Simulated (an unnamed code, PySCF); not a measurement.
Noncovalent pair: HF (SMILES F) (first 2 atoms) with CHF3 (SMILES FC(F)F); geometry from B3LYP-D3(BJ)/def2-TZVP, rigid monomers moved along the line of their centres of mass till H2···F3 is 2.33 Å.
(charge 0, multiplicity 1):
```xyz
7

F      0.2502     0.2326    -0.1442
H     -0.0247     0.9142     0.4229
F     -0.1889     1.1124     2.7433
C      0.1954    -0.0627     3.3081
F     -0.8445    -0.5459     3.9914
F      1.1892     0.2000     4.1595
H      0.5136    -0.7559     2.5308
```

Quantity: the interaction energy.

Counterpoise-corrected where a basis set is named; no monomer relaxation.

Cores are frozen in the correlated methods. CBS(a, b) extrapolates the correlation energy as X⁻³ and adds the Hartree–Fock energy of set b.

Programs: unnamed code; PySCF for the dispersion terms. Each number belongs to the level named beside it.

Costs are ratios of core time to PBE/def2-TZVPPD (roughly 7 s), for whole runs (searches for the state included, and forces where a run took them) on one shared machine, so rough; each difference counts from -113.8 meV (MP2/CBS(aug-cc-pVDZ, aug-cc-pVTZ) + ΔCCSD(T)/aug-cc-pVDZ, a level with limits of its own).

```json
[
 {"level": "PBE/def2-TZVPPD", "basis functions": "231", "cost": "×1"},
 {"level": "PBE-D3(BJ)/def2-TZVPPD", "basis functions": "231", "cost": "×1"},
 {"level": "MP2/aug-cc-pVTZ", "basis functions": "276", "cost": "×1"},
 {"level": "r2SCAN/def2-TZVPPD", "basis functions": "231", "cost": "×1"},
 {"level": "r2SCAN-D3(BJ)/def2-TZVPPD", "basis functions": "231", "cost": "×1"},
 {"level": "PBE0/def2-TZVPPD", "basis functions": "231", "cost": "×2"},
 {"level": "PBE0-D3(BJ)/def2-TZVPPD", "basis functions": "231", "cost": "×2"},
 {"level": "B3LYP/def2-TZVPPD", "basis functions": "231", "cost": "×2"},
 {"level": "B3LYP-D3(BJ)/def2-TZVPPD", "basis functions": "231", "cost": "×2"},
 {"level": "wB97X-V/def2-TZVPPD", "basis functions": "231", "cost": "×3"},
 {"level": "wB97M-V/def2-TZVPPD", "basis functions": "231", "cost": "×3"},
 {"level": "CCSD(T)/aug-cc-pVDZ", "basis functions": "133", "cost": "×10"}
]
```

Each difference (meV): PBE/def2-TZVPPD 14.6; PBE-D3(BJ)/def2-TZVPPD -2.9; MP2/aug-cc-pVTZ 6.7; r2SCAN/def2-TZVPPD -1.9; r2SCAN-D3(BJ)/def2-TZVPPD -8.3; PBE0/def2-TZVPPD 14.3; PBE0-D3(BJ)/def2-TZVPPD -1.4; B3LYP/def2-TZVPPD 26.5; B3LYP-D3(BJ)/def2-TZVPPD -0.2; wB97X-V/def2-TZVPPD -3.8; wB97M-V/def2-TZVPPD -0.2; CCSD(T)/aug-cc-pVDZ 8.8.
